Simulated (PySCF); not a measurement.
## Spinor energies of Am⁸⁶⁺ (americium, charge +86)

Start: [He] 2s2 2p5; 2p1/2 filled at m_j = -1/2, +1/2; 2p3/2 filled at m_j = -1/2, +1/2, +3/2. Calculated with PySCF 2.14 in an uncontracted even-tempered set (16 s from 86 bohr⁻², ratio 2.4; 14 p from 110 bohr⁻², ratio 2.4; 5 d from 370 bohr⁻², ratio 2.6; 4 f from 560 bohr⁻², ratio 2.6): generalised Hartree-Fock with the X2C-1e Hamiltonian and a Gaussian nucleus; one run each with spin-orbit coupling (SO) switched off, then screened by Boettger's factors.

```csv
spinor shell,electrons,"ε, spin-free (eV)","ε, screened SO (eV)",weight of nominal j (screened SO),"rms radius, screened SO (bohr)"
1s1/2,2,-135553.1,-135447.2,1.000,0.0145
2s1/2,2,-32946.4,-32916.6,1.000,0.0578
2p1/2,2,-28804.1,-32265.4,1.000,0.0481
2p3/2,3,-28804.1,-27600.1,1.000,0.0575
```

```json
{"quantity": "E (hartree)", "spin-free": "-18457.79658", "screened SO": "-18583.49099"}
{"quantity": "M_J", "spin-free": "3/2", "screened SO": "3/2"}
{"quantity": "⟨J²⟩", "spin-free": "3.750", "screened SO": "3.750"}
{"quantity": "⟨L²⟩", "spin-free": "2.000", "screened SO": "2.084"}
{"quantity": "⟨S²⟩", "spin-free": "0.750", "screened SO": "0.834"}
```

Each row is a mean over spinors that exchange with the open shell spreads.

Breit and QED terms are absent; they matter most for the inner s and p1/2 levels.

Densities and radii are taken from the X2C orbitals without a picture-change correction, which distorts them close to the nucleus.

Without spin-orbit coupling the j labels of p, d and f shells carry no meaning; the spin-free column gives the mean over the occupied spinors of each nl shell.

Of two timed runs behind this, the shorter took 2.6 s of wall time and the longer 2.7 s, on one thread of Intel Xeon Platinum 8488C. The hosts were shared with other jobs. Work shared with other runs, such as the integrals, isn't counted.
